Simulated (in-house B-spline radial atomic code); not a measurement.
Atomic self-consistent-field run: Mt8+ (an excited or competing configuration). Computed with an all-electron radial atomic-structure program (B-spline basis): Dirac-Hartree-Fock, average of configuration, Fermi nucleus of rms radius 6.01962 fm.

Command:
```bash
python run_scf.py task.json out
```
Settings (nuclear radius in fm, mass in u):
```
Z                109
configuration    [Rn] 5f13 6d1 10s1
hamiltonian      dirac
method           hf
spin_polarised   False
nucleus          fermi
rms_radius       6.01962
atomic_mass      277.15353
speed_of_light   137.035999084
```

Output (hartree, bohr):
```
 radial grid: 76 intervals, B-splines of order 8, outer radius 50.5747 bohr

 iter        energy (Eh)    residual
    1      -43865.778585    3.61e+00
    2      -43897.108256    7.86e-01
    3      -43906.006211    2.32e-01
    4      -43906.567728    7.50e-02
    5      -43906.624032    2.08e-02
    6      -43906.629713    7.29e-03
    7      -43906.630571    2.92e-04
    8      -43906.630573    1.07e-04
    9      -43906.630574    1.99e-06
   10      -43906.630574    1.62e-07

 total energy                    -43906.63057
 kinetic                           60777.2496
 electron-nucleus                -119382.8805
 electron-electron                 14699.0003

 first-order corrections (not in the total)
   Gaunt                            79.6428
   retardation                      -8.1311
   frequency dependence             -2.2586
   self-energy                      74.9620
   Uehling                         -25.3429
   Wichmann-Kroll                    1.5758
   recoil                            0.0435

 orbital      occ     eigenvalue          <r>       <r^2>       <1/r>       r_max    small
 1s1/2      2.000     -6575.8563    0.0103422 0.000155095     173.577    0.005679  1.92e-01
 2s1/2      2.000     -1330.4496    0.0424394  0.00221301     46.0082      0.0365  4.70e-02
 2p1/2      2.000     -1291.8625    0.0332531   0.0014468     46.3715      0.0243  4.75e-02
 2p3/2      4.000      -950.0116    0.0460696  0.00259392     27.8141     0.03573  3.66e-02
 3s1/2      2.000      -360.9507      0.11201   0.0145476     16.2363      0.1046  1.65e-02
 3p1/2      2.000      -342.7749     0.103939   0.0127834     16.2263     0.09555  1.65e-02
 3p3/2      4.000      -260.0431     0.126703   0.0187307      11.306      0.1177  1.33e-02
 3d3/2      4.000      -232.1838     0.108308   0.0137881     11.1843     0.08929  1.32e-02
 3d5/2      6.000      -217.6423       0.1146   0.0153095     10.4065     0.09482  1.25e-02
 4s1/2      2.000      -106.7678     0.240654   0.0655944     6.90876      0.2319  6.34e-03
 4p1/2      2.000       -98.0086     0.236595   0.0639561     6.82008      0.2265  6.26e-03
 4p3/2      4.000       -74.4767     0.277634   0.0876792     5.18194      0.2667  5.09e-03
 4d3/2      4.000       -60.8903     0.269659   0.0837989     5.00448       0.253  4.84e-03
 4d5/2      6.000       -56.9588      0.28093   0.0907196     4.72743      0.2637  4.58e-03
 5s1/2      2.000       -31.0901     0.481854     0.25973     3.14812      0.4652  2.30e-03
 5p1/2      2.000       -27.1859     0.491743     0.27173     3.04123      0.4709  2.19e-03
 5p3/2      4.000       -20.6559     0.572255    0.367417     2.42444      0.5465  1.74e-03
 4f5/2      6.000       -39.1305     0.261031   0.0787035     4.49678      0.2168  4.20e-03
 4f7/2      8.000       -38.0016     0.266303     0.08176     4.39378      0.2214  4.10e-03
 5d3/2      4.000       -14.8838     0.610294    0.421885     2.21468      0.5683  1.50e-03
 5d5/2      6.000       -13.9169     0.635326    0.456802     2.10345      0.5907  1.40e-03
 6s1/2      2.000        -9.2611     0.984323     1.07758     1.41624      0.9311  6.91e-04
 6p1/2      2.000        -7.7543      1.04113     1.20843     1.32741      0.9769  6.24e-04
 6p3/2      4.000        -6.2408      1.22285     1.66107     1.07385       1.147  4.59e-04
 5f5/2      5.571        -7.1010     0.742359    0.637587     1.74138      0.6438  1.01e-03
 5f7/2      7.429        -6.9075     0.758527    0.665511     1.69911      0.6565  9.69e-04
 6d3/2      0.400        -4.4961      1.43763     2.30449    0.898774       1.325  3.35e-04
 6d5/2      0.600        -4.3540      1.49262      2.4798    0.858793        1.38  3.10e-04
 10s1/2     1.000        -0.9734      6.98213     54.0941    0.195722       7.654  3.83e-05

 Slater integrals (Eh)
   F0(5f5/2,5f5/2)               1.213425
   F2(5f5/2,5f5/2)               0.622673
   F4(5f5/2,5f5/2)               0.416382
   F0(5f5/2,5f7/2)               1.200292
   F2(5f5/2,5f7/2)               0.616052
   F4(5f5/2,5f7/2)               0.411827
   G2(5f5/2,5f7/2)               0.614326
   G4(5f5/2,5f7/2)               0.410862
   G6(5f5/2,5f7/2)               0.305749
   F0(5f5/2,6d3/2)               0.755096
   F2(5f5/2,6d3/2)               0.259609
   G1(5f5/2,6d3/2)               0.092944
   G3(5f5/2,6d3/2)               0.086088
   F0(5f5/2,6d5/2)               0.730744
   F2(5f5/2,6d5/2)               0.241639
   F4(5f5/2,6d5/2)               0.125319
   G1(5f5/2,6d5/2)               0.078706
   G3(5f5/2,6d5/2)               0.075380
   G5(5f5/2,6d5/2)               0.062330
   F0(5f5/2,10s1/2)              0.183235
   G3(5f5/2,10s1/2)              0.003563
   F0(5f7/2,5f7/2)               1.187655
   F2(5f7/2,5f7/2)               0.610171
   F4(5f7/2,5f7/2)               0.407939
   (list cut)
```

Run time, properties included: 2 s on 1 thread of Arm Neoverse V1, on a shared host.

For the Dirac Hamiltonian the kinetic term is c α·p + (β - 1)c².
